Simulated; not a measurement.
Reaction (formal exchange of groups at a C–C bond): `C#CC#CC` + `[AlH2][GeH3]` → `C#[C][AlH][GeH3]` + `C#CC`

Program: an electronic-structure code. Geometries: PBE0-D4/def2-TZVP. ΔE: electronic, gas phase. CCSD(T)/CBS is the MP2 limit (def2-TZVPP, def2-QZVPP) plus CCSD(T) − MP2 in def2-TZVPP, frozen cores. This one scheme is used for every species. Functionals use def2-TZVPP. For Ge outer-core shells are correlated without core-valence functions, which leaves a few kJ/mol of doubt a bond. Scalar relativity is left out up to krypton.

```json
{"level": "RPA@PBE/def2-TZVPP", "ΔE (kJ/mol)": "-67.1"}
{"level": "HF/def2-SVP", "ΔE (kJ/mol)": "-58.5"}
{"level": "MP2/def2-SVP", "ΔE (kJ/mol)": "-41.2"}
{"level": "CCSD/def2-SVP", "ΔE (kJ/mol)": "-50.5"}
{"level": "CCSD(T)/def2-TZVPP", "ΔE (kJ/mol)": "-63.3"}
{"level": "MP2/def2-QZVPP", "ΔE (kJ/mol)": "-57.3"}
{"level": "HF/CBS(def2)", "ΔE (kJ/mol)": "-69.7"}
{"level": "MP2/CBS(def2)", "ΔE (kJ/mol)": "-57.7"}
```

Q: What does CCSD(T)/CBS give? (Best estimate.)

A: The calculation gave: -64.1 kJ/mol. The listed levels differ from it by -3.0, 5.6, 22.9, 13.6, 0.8, 6.8, -5.6, 6.4 kJ/mol.

Largest T1 diagnostic among the species: 0.013.

At CCSD(T), def2-SVP lies +17.1 kJ/mol from the extrapolated value and def2-TZVPP +0.8 kJ/mol. In def2-TZVPP, CCSD(T) changes the Hartree–Fock value by +6.4 kJ/mol (the triples alone add +3.0 kJ/mol) and MP2 changes it by +12.8 kJ/mol.

CCSD(T)/CBS has its own doubt, a few kJ/mol and more with outer-core shells, so smaller differences from it don't rank the levels.

Wall times of runs on species here (7 to 9 atoms): PBE0-D4/def2-TZVPP single point (4 runs), 0.75 to 4.5 s each on 2 to 4 threads; PBE0-D4/def2-TZVP relaxation (4 runs), 3.8 to 31 s each on 2 to 4 threads; MP2/def2-QZVPP single point (3 runs), 7.5 to 32 s each on 2 threads; PBE0-D4/def2-TZVP vibrational analysis (4 runs), 21 s to 3.4 min each on 2 to 4 threads. They ran on Arm Neoverse V1 or Intel Xeon Platinum 8375C (where recorded). Some hosts were shared with other jobs. The program was a development build.
